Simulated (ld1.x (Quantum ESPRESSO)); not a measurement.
# PBE RRKJ dataset for thorium (Th), fully relativistic all-electron reference.

The input file (ld1.x (Quantum ESPRESSO) 7.5):

```
&input
   title='Th', zed=90., rel=2, dft='PBE', iswitch=3,
   config='[Rn] 5f0 6d2 7s1.75 7p0.25', rel_dist='average',
   nld=7, rlderiv=4.35, eminld=-4.0, emaxld=5.0, deld=0.02
 /
 &inputp
   pseudotype=2, tm=.false., lloc=1,
   nlcc=.true., new_core_ps=.true., rcore=1.60,
   file_pseudopw='Th.UPF', file_wfcaegen='ae.wfc', file_wfcncgen='nc.wfc', file_beta='beta', file_chi='chi'
 /
4
7S  1  0   1.75   0.00  3.80  3.80  0.0
6D  3  2   2.00   0.00  4.00  4.00  0.0
5F  4  3   0.00   0.00  1.60  1.60  0.0
6P  2  1   6.00   0.00  2.10  2.10  0.0
 &test
   configts(1)='5f0 6p6 6d2 7s1.75 7p0.25'
 /
```

Command:

```bash
ld1.x < Th.in > Th.out
```

Resulting log (shortened: banner, matrices, multipoles, cross overlaps and the repeated all-electron block are left out):

```
[... start of the log left out ...]

     --------------------- Generating NC pseudopotential ---------------------

      Generating local pot.: lloc=1, j= 0.50, matching radius rcloc =   2.1000

      Generating local pot.: lloc=1, j= 1.50, matching radius rcloc =   2.1000

      Computing core charge for nlcc:

       r > 1.61 : true rho core
      Core charge pseudized with two Bessel functions
      Integrated core pseudo-charge :  13.79

     Fully relativistic calculation: |psi|^2

     Wfc 7S LC norm =  0.99996193 SC norm =  0.00003703 missing  0.00000103

     Wfc 6D LC norm =  0.99993044 SC norm =  0.00006954 missing  0.00000002

     Wfc 6D LC norm =  0.99993767 SC norm =  0.00006110 missing  0.00000123

     Wfc 5F LC norm =  0.99974894 SC norm =  0.00025106 missing  0.00000000

     Wfc 5F LC norm =  0.99976067 SC norm =  0.00023920 missing  0.00000013
     Message from routine compute phi:
     negative determinant

      ld=  -0.091598 f2ae -0.181536 faenor  0.457141
           0        1290        1289   99.503252260916938

 %%%%%%%%%%%%%%%%%%%%%%%%%%%%%%%%%%%%%%%%%%%%%%%%%%%%%%%%%%%%%%%%%%%%%%%%%%%%%%
     Error in routine compute_chi (1):
     n is too large
 %%%%%%%%%%%%%%%%%%%%%%%%%%%%%%%%%%%%%%%%%%%%%%%%%%%%%%%%%%%%%%%%%%%%%%%%%%%%%%

     stopping ...
```

The run stopped because the Bessel-function wave could not be built (negative determinant in compute_phi), and the routine for χ then failed on it.

The run took about 0.21 s on one core of a shared server CPU.
